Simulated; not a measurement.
Charge is removed step by step from the 7s down level of Fm, starting from [Rn] 5f12 7s(up 1, down 1). Calculated with a radial shooting solver on a logarithmic mesh with Libxc functionals: scalar-relativistic Kohn-Sham, LDA (Slater exchange, Perdew-Wang correlation), spin-polarised, spherical densities, point nucleus; open shells are filled with parallel spins first (spin-orbit coupling, left out, can overturn this in heavy ions).

removed (e)  E - E(0) (eV)  eigenvalue (eV)  E minus straight line (eV)
0                    0.000           -4.215                       0.000
0.125                0.565           -4.840                      -0.281
0.25                 1.209           -5.475                      -0.484
0.375                1.933           -6.118                      -0.606
0.5                  2.738           -6.767                      -0.648
0.625                3.624           -7.421                      -0.609
0.75                 4.592           -8.076                      -0.488
0.875                5.641           -8.731                      -0.285
1                    6.773           -9.378                       0.000

Removing the whole electron costs 6.773 eV by Delta-SCF, against 4.215 eV from minus the eigenvalue at the starting occupation. Slater's transition state (half an electron removed) gives 6.767 eV. Integrating minus the eigenvalue over the occupation (Janak's theorem) gives 6.778 eV. In this scalar-relativistic scheme the density is built from large components alone, so the theorem holds only approximately. The mean slope of the eigenvalue, de/dn, is 5.16 eV per electron. Ionisation energy of Fm in the NIST Atomic Spectra Database: 6.5 eV (semi-empirical).

Time and hardware: 9 timed runs behind this needed 0.4 to 0.48 s of wall time each (median 0.43 s), on one thread (processor not recorded).
